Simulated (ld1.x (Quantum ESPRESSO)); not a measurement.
## Building the PAW potential for Si (PBEsol, scalar-relativistic).

```json
{"Element": "silicon", "Generator": "ld1.x (Quantum ESPRESSO) 7.5", "Type": "PAW", "Functional": "PBEsol", "Relativity": "scalar-relativistic", "Frozen core": "[Ne]", "Valence charge": "4", "Reference configuration": "3s1.5 3p2.5", "Partial waves": "3s (bound): rcut 1.45, rcutus 1.95 bohr; 3s channel at 0.35 Ry: rcut 1.45, rcutus 1.95 bohr; 3p (bound): rcut 1.80, rcutus 2.35 bohr; 3p channel at 1.15 Ry: rcut 1.80, rcutus 2.35 bohr; 3d channel at 0.15 Ry: rcut 1.75, rcutus 2.05 bohr; 3d channel at 0.8 Ry: rcut 1.75, rcutus 2.05 bohr", "Local potential": "all-electron potential smoothed inside 1.70 bohr (lloc = -1)", "Core correction": "a·sin(br)/r model core, default radius (ld1.x builds one for every PAW set, though the input has nlcc=.false.)", "Augmentation charge": "BESSEL, radius 1.15 bohr"}
```

**Question.** Is a potential produced?

**Answer.** No. ld1.x (Quantum ESPRESSO) 7.5 stopped with "new_paw_hamiltonian: negative rho": the spherical valence density built from the smooth waves and the augmentation charge turned negative at some radius.

Cost: the run behind this lasted 0.12 s of wall time on one thread (processor not recorded).
